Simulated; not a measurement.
The numbers below are computed, except where a source is named.
Species: Sg3+. Configuration: [Rn] 5f14 6d3. Level of theory: Dirac Kohn-Sham, LDA (Slater exchange, Perdew-Wang correlation), spin-unpolarised, spherical densities, finite nucleus; open shells fill j = l - 1/2 first; Fermi nuclear charge, rms radius 5.97 fm (estimated from 0.836 A^(1/3) + 0.57 fm) (a radial shooting solver on a logarithmic mesh with Libxc functionals).

Normalised radial functions P(r) = r R(r) (large component), r in bohr:

r	5f7/2	6d3/2
0.0025	0.0000	0.0004
0.003388	0.0000	0.0008
0.004592	0.0000	0.0015
0.006223	0.0001	0.0030
0.008434	0.0002	0.0060
0.01143	0.0005	0.0118
0.01549	0.0016	0.0227
0.02099	0.0045	0.0422
0.02845	0.0123	0.0740
0.03856	0.0321	0.1186
0.05226	0.0772	0.1657
0.07026	0.1650	0.1849
0.09523	0.3162	0.1307
0.1291	0.5093	-0.0224
0.1749	0.6430	-0.2034
0.237	0.5409	-0.2349
0.3213	0.0877	-0.0046
0.4354	-0.5799	0.3092
0.5901	-1.0828	0.3369
0.7997	-1.1436	-0.0371
1.084	-0.8519	-0.5259
1.457	-0.4867	-0.7931
1.975	-0.2075	-0.7507
2.676	-0.0631	-0.4940
3.627	-0.0121	-0.2168
4.916	-0.0012	-0.0564
6.662	-0.0001	-0.0073

5f7/2: eigenvalue -54.911 eV, 1 radial node at r = 0.335 bohr, <r> = 0.876 bohr, 90 % of the charge inside 1.36 bohr. 6d3/2: eigenvalue -30.153 eV, 3 radial nodes at r = 0.124, 0.323, 0.782 bohr, <r> = 1.93 bohr, 90 % of the charge inside 2.87 bohr.

The calculation behind this needed 0.22 s on one thread (processor not recorded).
